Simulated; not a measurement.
All-electron atom: Bk+ in [Rn] 5f7 7s1 7p2 (not the ground configuration). Calculated with a radial shooting solver on a logarithmic mesh with Libxc functionals: Dirac Kohn-Sham, PBE, spin-unpolarised, spherical densities, point nucleus; open shells are shared between the two j in proportion to 2j + 1.

X-ray form factor f0, the Fourier transform of the density (f0(0) = 96):

sin(theta)/lambda (1/angstrom),f0 (electrons)
0.05,94.352
0.1,90.550
0.15,86.198
0.2,81.798
0.25,77.370
0.3,73.006
0.4,65.029
0.5,58.420
0.6,52.984
0.8,44.424
1,37.911
1.25,31.631
1.5,26.621
2,19.336

The run behind this took 0.19 s of wall time on one thread (processor not recorded).
